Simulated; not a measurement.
Excited configurations of Ra53+: one electron is placed in a higher orbital outside [Ar] 3d10 4s2 4p4. The ground configuration is [Ar] 3d10 4s2 4p5. All-electron calculation, scalar-relativistic Kohn-Sham, PBE, spin-polarised, spherical densities, finite nucleus; open shells are filled with parallel spins first (spin-orbit coupling, left out, can overturn this in heavy ions); Fermi nuclear charge, rms radius 5.7211 fm. Program: a radial shooting solver on a logarithmic mesh with Libxc functionals. Excitation = E - E(ground); binding = E(ion) - E, where the ion is the core of charge +54; n* = 54/sqrt(2 binding) in atomic units. These energies are relativistic, and a one-electron ion of charge +54 with no core already has n* below n in this formula (scalar-relativistic equation, point nucleus: 5p 4.960, 7s 6.927, 7p 6.956, 7d 6.977, 7f 6.986).

outer orbital  excitation (eV)  binding (eV)     n*  <r> (bohr)
5p                      1318.0        1974.9  4.482      0.5445
7s                      2299.8        993.11  6.321       1.114
7p                      2348.5        944.41  6.481       1.153
7d                      2396.6        896.31  6.653       1.179
7f                      2435.9        856.98  6.804       1.177

The Delta-SCF ionisation energy is 3292.9 eV (NIST Atomic Spectra Database: 3224 eV, theoretical). Self-interaction in the functional shifts the binding energies and quantum defects, so they are the method's values and not measured ones. Open shells are spherical and high-spin; term and fine-structure splittings are not resolved. Spin-orbit splitting is averaged out at the scalar-relativistic level.

Timing: 7 timed runs behind this took 0.21 to 0.24 s of wall time each (median 0.24 s), on one thread (processor not recorded).
